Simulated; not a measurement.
The numbers below are computed, except where a source is named.
Excited configurations of Pu3+: one electron is placed in a higher orbital outside [Rn] 5f4. The ground configuration is [Rn] 5f5. Code: a radial shooting solver on a logarithmic mesh with Libxc functionals. Model: Dirac Kohn-Sham, PBE, spin-unpolarised, spherical densities, finite nucleus; open shells fill j = l - 1/2 first; Fermi nuclear charge, rms radius 5.8948 fm. Excitation = E - E(ground); binding = E(ion) - E, where the ion is the core of charge +4; n* = 4/sqrt(2 binding) in atomic units, and the quantum defect is n - n*.

| outer orbital | excitation (eV) | binding (eV) | n* | <r> (bohr) |
|---|---|---|---|---|
| 6d3/2 | 6.436 | 29.322 | 2.725 | 2.355 |
| 6f5/2 | 22.112 | 13.646 | 3.994 | 4.541 |
| 7s1/2 | 7.901 | 27.857 | 2.795 | 3.099 |
| 7p1/2 | 12.900 | 22.858 | 3.086 | 3.528 |
| 7d3/2 | 21.039 | 14.718 | 3.846 | 5.054 |
| 7f5/2 | 26.773 | 8.985 | 4.922 | 7.827 |

The Delta-SCF ionisation energy is 35.757 eV (NIST Atomic Spectra Database: 35.0 eV, semi-empirical). Self-interaction in the functional shifts the binding energies and quantum defects, so they are the method's values and not measured ones. Spin polarisation and multiplet splitting are left out, so open shells lie too high by an amount that depends on their filling.

Beside tabulated values, note that spin-unpolarised runs miss the spin-polarisation part of the exchange energy of open shells.

Run times: 8 timed runs behind this took 0.21 to 0.24 s of wall time each (median 0.22 s), on one thread (processor not recorded).
